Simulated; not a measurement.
Correlation energies from several functionals, in hartree. Species: Mn [Ar] 3d5 4s2; Ag [Kr] 4d10 5s1. Calculated with a radial shooting solver on a logarithmic mesh with Libxc functionals: non-relativistic Kohn-Sham, PBE, spin-polarised, spherical densities, point nucleus. Every spin shell is full or empty, so the densities are truly spherical. Functionals are evaluated on that one density, not self-consistently.

| functional | Mn | Ag |
|---|---|---|
| PW92 | -2.0527 | -4.4414 |
| VWN5 | -2.0627 | -4.4611 |
| Chachiyo | -2.0124 | -4.3811 |
| PBEsol | -1.2050 | -2.8002 |
| PW91 | -1.1376 | -2.6706 |
| AM05 | -1.8799 | -4.1330 |
| TPSS | -1.0469 | -2.4736 |
| revTPSS | -1.0688 | -2.5046 |
| SCAN | -1.0584 | -2.4758 |
| r2SCAN | -1.0664 | -2.4898 |
| Tao-Mo | -0.98264 | -2.3864 |

Time and hardware: of two timed runs behind this, the shorter took 0.25 s of wall time and the longer 0.33 s, on one thread (processor not recorded).
